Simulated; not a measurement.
Job for the program: U-CCSD(T)/cc-pVDZ on CH7BO (SMILES BC.O), a point of a bond scan (R = 0.870 Å).

Input:
```yaml
crystal:
  periodic: [false, false, false]
  atoms:
    - {symbol: B, position_ang: [0.67230456, -0.24457985, -0.23167680]}
    - {symbol: H, position_ang: [1.31794256, -0.97935270, 0.46836764]}
    - {symbol: H, position_ang: [1.32603407, 0.52453290, -0.89494853]}
    - {symbol: C, position_ang: [-0.64248602, -0.83071409, -0.90081973]}
    - {symbol: H, position_ang: [-1.27088099, -0.07313833, -1.38419895]}
    - {symbol: H, position_ang: [-1.26912320, -1.39563636, -0.20494978]}
    - {symbol: H, position_ang: [-0.34904936, -1.52575781, -1.69518252]}
    - {symbol: O, position_ang: [0.04800893, 0.85380800, 1.02715023]}
    - {symbol: H, position_ang: [-0.40275827, 1.48950260, 0.64004999]}
    - {symbol: H, position_ang: [0.80724234, 1.26593675, 1.45997373]}
basis:
  gaussian:
    orbitals: cc-pVDZ
correlation: {method: ccsd_t, electrons: outside_noble_gas}
scf: {omitted_lower_state_checks: [cluster_reference]}
magnetization: {spin_polarized: true, initial_magnetization: 0}
```

The log:

```
WARN dft: RAYON_NUM_THREADS=1 ignored (pool sized by the plan → 1); use --threads N
Functional definition: HF
these checks for a lower state are left out or cut short: cluster_reference
integrals: 0.09 GiB planned
689 factors; integrals over basis functions are off by at most 1.0e-3 eV
mean field: 0.19 GiB planned
mean field evaluation 1: about -3847.0071 eV, gradient 2.3e1 eV
mean field evaluation 2: about -3847.1068 eV, gradient 2.3e1 eV
mean field evaluation 4: about -3849.6820 eV, gradient 2.2e0 eV
mean field evaluation 8: about -3849.7134 eV, gradient 1.2e-1 eV
mean field -3849.71357619 eV, -141.4743644955 hartree, gradient 6.4e-7 eV, S^2 0.000000; 0 other end points of the search recorded, 0 dependent functions left out
3 core orbitals not correlated
reference -3849.71357619 eV, -141.4743644955 hartree; 10, 10 occupied and 64, 64 virtual orbitals, 689 factors
second order -12.22139357 eV of doubles, -0.00000000 eV of singles
coupled cluster: 0.40 GiB planned
cycle   1  -13.02100450 eV  change   -8.0e-1 eV  update   6.9e-2
cycle   2  -13.35271563 eV  change   -3.3e-1 eV  update   2.0e-2
cycle   3  -13.40093691 eV  change   -4.8e-2 eV  update   7.1e-3
cycle   4  -13.40049538 eV  change    4.4e-4 eV  update   1.7e-3
cycle   5  -13.40041332 eV  change    8.2e-5 eV  update   5.1e-4
cycle   6  -13.40037124 eV  change    4.2e-5 eV  update   1.5e-4
cycle   7  -13.40033618 eV  change    3.5e-5 eV  update   5.1e-5
cycle   8  -13.40033764 eV  change   -1.5e-6 eV  update   1.8e-5
perturbative correction -0.29730181 eV, -0.0109256400 hartree
Total energy: -3863.41121564 eV, -141.9777434607 hartree
Checks for a lower state left out: cluster_reference
```

The run converged.

Cost: around 7 core-seconds (rough).
